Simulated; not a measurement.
Reaction (ligand exchange at the Si–C bond): `FC([SiH3])O[SiH3]` + `C[NH][GeH3]` → `C[N]([SiH3])[GeH3]` + `FCO[SiH3]`

Calculated with an electronic-structure code (gas phase, PBE0-D4/def2-TZVP geometries, no zero-point term in ΔE). CCSD(T)/CBS adds triple-zeta CCSD(T) − MP2 to the extrapolated MP2 energy (def2 sets, frozen cores). For Ge outer-core shells are correlated without core-valence functions, which leaves a few kJ/mol of doubt a bond. Scalar relativity is left out up to krypton. Each species was taken in one conformer, which may not be the lowest.

`FC([SiH3])O[SiH3]`:

```xyz
12

F    -0.106    1.599    0.647
C    -0.356    0.240    0.462
Si    0.186   -0.711    2.032
O     0.365   -0.218   -0.621
Si    0.148    0.338   -2.173
H    -1.437    0.169    0.267
H    -0.137   -2.148    1.841
H    -0.561   -0.178    3.198
H     1.645   -0.523    2.214
H     0.865    1.616   -2.399
H     0.696   -0.717   -3.055
H    -1.308    0.533   -2.413
```

`C[NH][GeH3]`:

Cartesian coordinates in Å:
```
C 0.791 -0.623 0.977
N -0.513 -0.414 0.378
Ge -0.612 0.625 -1.136
H 0.728 -1.378 1.767
H 1.249 0.279 1.410
H 1.482 -1.010 0.223
H -1.205 -0.161 1.070
H -2.096 0.736 -1.514
H 0.195 -0.096 -2.228
H -0.018 2.043 -0.946
```

`C[N]([SiH3])[GeH3]`:

Z-matrix (Å, degrees):
```
C
N 1 1.456
H 1 1.095 2 111.1
H 1 1.095 2 110.6 3 118.4
H 1 1.098 2 113.0 3 -121.1
Si 2 1.718 1 118.3 3 -148.3
Ge 2 1.840 1 115.9 3 44.9
H 6 1.494 2 113.7 1 -66.9
H 6 1.485 2 108.2 1 172.7
H 6 1.490 2 109.4 1 52.2
H 7 1.533 2 108.0 1 -174.5
H 7 1.544 2 110.7 1 64.5
H 7 1.541 2 107.4 1 -53.8
```

`FCO[SiH3]`:

```xyz
9

F    -0.652    0.350    1.832
C     0.053    1.040    0.869
O    -0.308    0.622   -0.384
Si   -0.062   -0.917   -0.954
H    -0.198    2.098    0.971
H     1.117    0.860    1.071
H     1.272   -1.395   -0.501
H    -0.111   -0.808   -2.429
H    -1.110   -1.850   -0.476
```

| species | HF/CBS(def2) energy (Eh) |
| --- | --- |
| `FC([SiH3])O[SiH3]` | -794.27713 |
| `C[NH][GeH3]` | -2171.84153 |
| `C[N]([SiH3])[GeH3]` | -2461.98212 |
| `FCO[SiH3]` | -504.17218 |

Question: Work out ΔE.

Answer: ΔE = (-2461.98212) + (-504.17218) − (-794.27713) − (-2171.84153) = -0.03564 Eh = -0.97 eV. CCSD(T)/CBS gives -0.90 eV.

Largest T1 diagnostic among the species: 0.012.

From PBE to PBE0 (25 % exact exchange), in def2-TZVPP and without D4, ΔE moves by −0.08 eV. The D4 term adds −0.05 eV with B3LYP and −0.03 eV with PBE0; it sums over pairs of atoms, weighted by their polarisabilities, and B3LYP, whose exchange is more repulsive, gets the larger term.

B3LYP here is the variant with VWN-RPA as its local correlation; programs differ in this.

Wall-clock times of runs on species here (9 to 13 atoms): PBE0-D4/def2-TZVPP single point (4 runs), 3.3 to 20 s each; PBE0-D4/def2-TZVP relaxation (4 runs), 31 s to 3 min each; PBE0-D4/def2-TZVP vibrational analysis (3 runs), 2 to 9.5 min each; CCSD(T)/def2-TZVPP single point (4 runs), 94 s to 8.2 min each. They ran on 2 to 4 threads of AMD EPYC or Arm Neoverse V1 (where recorded). Some hosts were shared, and the program was a development build.
